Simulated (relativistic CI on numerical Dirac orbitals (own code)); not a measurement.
# Inner-shell lines of Er XLVIII

These numbers are calculated, not measured: Dirac-Coulomb-Breit CI, KLI orbitals optimised for each configuration, model QED (radiative potential, 1s self-energy scaled to tabulated hydrogen-like ionisation energies), valence Slater integrals scaled by 0.9 (own radial code, finite nucleus).

Configurations in the expansion (outside the closed core 2s2 2p6 3s2 3p6): 1s²3d³, 1s3d³4p. Levels of other configurations are missing.

The table holds the strongest lines. The upper levels have an inner-shell vacancy. Auger decay, open to those above the ionisation limit, is not computed, and radiative decays to configurations outside the model are missing too. Absolute energies can be off by a few tenths of a per cent, and at this charge the scaling can make term splittings too narrow, so close lines can change order. LS names give the leading component, which can be well under half, for lower levels too. Brackets number the levels in order of energy.

```csv
E (eV),Upper,Lower,A (s⁻¹),gA (s⁻¹)
58059.0,1s3d³4p ²H°11/2 [29],1s²3d³ ²H9/2 [5],5.25e+14,6.30e+15
58063.4,1s3d³4p ²I°13/2 [65],1s²3d³ ²H11/2 [12],5.15e+14,7.22e+15
58064.1,1s3d³4p ⁴G°11/2 [57],1s²3d³ ⁴F9/2 [9],5.16e+14,6.19e+15
58064.3,1s3d³4p ²G°9/2 [78],1s²3d³ ²F7/2 [15],5.28e+14,5.28e+15
58065.9,1s3d³4p ⁴G°11/2 [68],1s²3d³ ²H11/2 [12],4.20e+14,5.04e+15
58069.1,1s3d³4p ²G°9/2 [75],1s²3d³ ²H11/2 [12],4.97e+14,4.97e+15
58069.1,1s3d³4p ⁴G°11/2 [125],1s²3d³ ²G9/2 [17],5.29e+14,6.35e+15
58146.9,1s3d³4p ⁴G°5/2 [52],1s²3d³ ⁴F3/2 [1],1.11e+15,6.65e+15
58148.6,1s3d³4p ²D°5/2 [105],1s²3d³ ⁴P3/2 [3],8.57e+14,5.14e+15
58148.8,1s3d³4p ⁴G°7/2 [90],1s²3d³ ⁴F5/2 [2],9.90e+14,7.92e+15
58149.5,1s3d³4p ²G°9/2 [113],1s²3d³ ²G7/2 [4],6.20e+14,6.20e+15
58149.8,1s3d³4p ²D°5/2 [132],1s²3d³ ²D5/2 [7],1.03e+15,6.21e+15
58149.8,1s3d³4p ⁴F°5/2 [92],1s²3d³ ⁴F5/2 [2],8.82e+14,5.29e+15
58150.2,1s3d³4p ⁴D°7/2 [133],1s²3d³ ²D5/2 [7],1.13e+15,9.01e+15
58150.3,1s3d³4p ²H°11/2 [117],1s²3d³ ²H9/2 [5],1.06e+15,1.27e+16
58151.1,1s3d³4p ²G°7/2 [120],1s²3d³ ²H9/2 [5],7.41e+14,5.93e+15
58151.5,1s3d³4p ²F°7/2 [192],1s²3d³ ²F5/2 [14],6.14e+14,4.91e+15
58151.6,1s3d³4p ²H°11/2 [175],1s²3d³ ²H11/2 [12],9.81e+14,1.18e+16
58152.0,1s3d³4p ⁴G°11/2 [156],1s²3d³ ⁴F9/2 [9],1.07e+15,1.28e+16
58152.0,1s3d³4p ⁴G°9/2 [151],1s²3d³ ⁴F7/2 [8],1.04e+15,1.04e+16
58152.3,1s3d³4p ²F°7/2 [180],1s²3d³ ²D5/2 [13],8.37e+14,6.69e+15
58152.4,1s3d³4p ⁴F°7/2 [152],1s²3d³ ⁴F7/2 [8],1.05e+15,8.42e+15
58152.7,1s3d³4p ²D°5/2 [183],1s²3d³ ²D5/2 [13],8.28e+14,4.97e+15
58152.9,1s3d³4p ⁴F°9/2 [157],1s²3d³ ⁴F9/2 [9],9.23e+14,9.23e+15
58153.6,1s3d³4p ²G°9/2 [198],1s²3d³ ²F7/2 [15],1.07e+15,1.07e+16
58153.7,1s3d³4p ²G°9/2 [179],1s²3d³ ²H11/2 [12],8.21e+14,8.21e+15
58153.8,1s3d³4p ²I°13/2 [181],1s²3d³ ²H11/2 [12],1.04e+15,1.45e+16
58153.9,1s3d³4p ²G°7/2 [160],1s²3d³ ⁴F9/2 [9],7.28e+14,5.83e+15
58155.1,1s3d³4p ²H°11/2 [213],1s²3d³ ²G9/2 [17],1.11e+15,1.33e+16
58155.2,1s3d³4p ²F°5/2 [208],1s²3d³ ²D3/2 [16],1.05e+15,6.33e+15
58155.6,1s3d³4p ²D°5/2 [222],1s²3d³ ²D3/2 [18],1.03e+15,6.18e+15
58156.0,1s3d³4p ²G°9/2 [215],1s²3d³ ²G9/2 [17],1.12e+15,1.12e+16
58156.0,1s3d³4p ²F°7/2 [229],1s²3d³ ²D5/2 [19],1.16e+15,9.25e+15
58157.3,1s3d³4p ²D°5/2 [230],1s²3d³ ²D5/2 [19],9.56e+14,5.74e+15
58157.8,1s3d³4p ²F°7/2 [217],1s²3d³ ²G9/2 [17],8.90e+14,7.12e+15
```

The run behind this took 0.38 s of wall time on one thread (processor not recorded).
